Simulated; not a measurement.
The nobelium ion No31+, 71 electrons, occupied as [Xe] 4f14 5d3 (the NIST ground configuration).

Method: Dirac Kohn-Sham, BLYP, spin-unpolarised, spherical densities, finite nucleus; open shells fill j = l - 1/2 first; Fermi nuclear charge, rms radius 5.9 fm (estimated from 0.836 A^(1/3) + 0.57 fm); computed with a radial shooting solver on a logarithmic mesh with Libxc functionals.

Energy parts (hartree):
part                       energy
total                 -36350.3912
kinetic                47604.9639
electron-nucleus      -94229.1718
Hartree                10820.2581
exchange-correlation    -546.4414

Orbitals (lengths in bohr, moments of r in powers of bohr; <r^-3> diverges for s and p1/2):
[
 {"orbital": "1s1/2", "occ.": "2", "eigenvalue (hartree)": "-5527.349", "<r^-3>": "-", "<1/r>": "149.4", "<r^4>": "1.108e-07", "small-component weight": "1.63e-01"},
 {"orbital": "2s1/2", "occ.": "2", "eigenvalue (hartree)": "-1102.727", "<r^-3>": "-", "<1/r>": "38.80", "<r^4>": "0.00001417", "small-component weight": "3.92e-02"},
 {"orbital": "2p1/2", "occ.": "2", "eigenvalue (hartree)": "-1070.221", "<r^-3>": "-", "<1/r>": "38.92", "<r^4>": "7.776e-06", "small-component weight": "3.96e-02"},
 {"orbital": "2p3/2", "occ.": "4", "eigenvalue (hartree)": "-831.7974", "<r^-3>": "51780", "<1/r>": "25.72", "<r^4>": "0.00001797", "small-component weight": "3.18e-02"},
 {"orbital": "3s1/2", "occ.": "2", "eigenvalue (hartree)": "-311.9044", "<r^-3>": "-", "<1/r>": "13.92", "<r^4>": "0.0005021", "small-component weight": "1.37e-02"},
 {"orbital": "3p1/2", "occ.": "2", "eigenvalue (hartree)": "-296.6215", "<r^-3>": "-", "<1/r>": "13.87", "<r^4>": "0.0004152", "small-component weight": "1.37e-02"},
 {"orbital": "3p3/2", "occ.": "4", "eigenvalue (hartree)": "-240.1013", "<r^-3>": "13490", "<1/r>": "10.35", "<r^4>": "0.0007600", "small-component weight": "1.14e-02"},
 {"orbital": "3d3/2", "occ.": "4", "eigenvalue (hartree)": "-216.1251", "<r^-3>": "2426", "<1/r>": "10.26", "<r^4>": "0.0004670", "small-component weight": "1.13e-02"},
 {"orbital": "3d5/2", "occ.": "6", "eigenvalue (hartree)": "-205.4289", "<r^-3>": "1744", "<1/r>": "9.635", "<r^4>": "0.0005502", "small-component weight": "1.08e-02"},
 {"orbital": "4s1/2", "occ.": "2", "eigenvalue (hartree)": "-107.5635", "<r^-3>": "-", "<1/r>": "6.005", "<r^4>": "0.009509", "small-component weight": "5.23e-03"},
 {"orbital": "4p1/2", "occ.": "2", "eigenvalue (hartree)": "-100.3679", "<r^-3>": "-", "<1/r>": "5.907", "<r^4>": "0.009359", "small-component weight": "5.14e-03"},
 {"orbital": "4p3/2", "occ.": "4", "eigenvalue (hartree)": "-84.66201", "<r^-3>": "3832", "<1/r>": "4.707", "<r^4>": "0.01576", "small-component weight": "4.26e-03"},
 {"orbital": "4d3/2", "occ.": "4", "eigenvalue (hartree)": "-73.33813", "<r^-3>": "665.2", "<1/r>": "4.544", "<r^4>": "0.01533", "small-component weight": "4.05e-03"},
 {"orbital": "4d5/2", "occ.": "6", "eigenvalue (hartree)": "-70.55524", "<r^-3>": "464.2", "<1/r>": "4.325", "<r^4>": "0.01750", "small-component weight": "3.86e-03"},
 {"orbital": "4f5/2", "occ.": "6", "eigenvalue (hartree)": "-55.70277", "<r^-3>": "123.1", "<1/r>": "4.107", "<r^4>": "0.01501", "small-component weight": "3.53e-03"},
 {"orbital": "4f7/2", "occ.": "8", "eigenvalue (hartree)": "-54.90531", "<r^-3>": "113.6", "<1/r>": "4.025", "<r^4>": "0.01594", "small-component weight": "3.45e-03"},
 {"orbital": "5s1/2", "occ.": "2", "eigenvalue (hartree)": "-47.92953", "<r^-3>": "-", "<1/r>": "2.886", "<r^4>": "0.1245", "small-component weight": "2.05e-03"},
 {"orbital": "5p1/2", "occ.": "2", "eigenvalue (hartree)": "-44.77043", "<r^-3>": "-", "<1/r>": "2.799", "<r^4>": "0.1351", "small-component weight": "1.97e-03"},
 {"orbital": "5p3/2", "occ.": "4", "eigenvalue (hartree)": "-39.90861", "<r^-3>": "1224", "<1/r>": "2.373", "<r^4>": "0.2059", "small-component weight": "1.70e-03"},
 {"orbital": "5d3/2", "occ.": "3", "eigenvalue (hartree)": "-35.05117", "<r^-3>": "203.3", "<1/r>": "2.233", "<r^4>": "0.2449", "small-component weight": "1.55e-03"},
 {"orbital": "5d5/2", "occ.": "0", "eigenvalue (hartree)": "-34.20508", "<r^-3>": "143.1", "<1/r>": "2.158", "<r^4>": "0.2704", "small-component weight": "1.50e-03"}
]

The highest occupied level is 5d3/2 at -953.79 eV. Summed over all electrons, <r^2> = 7.533 bohr^2, which gives a Langevin (diamagnetic) susceptibility term of -5.97 x 10^-6 cm^3/mol.

Run time: the run behind this needed 0.15 s of wall time on one thread (processor not recorded).
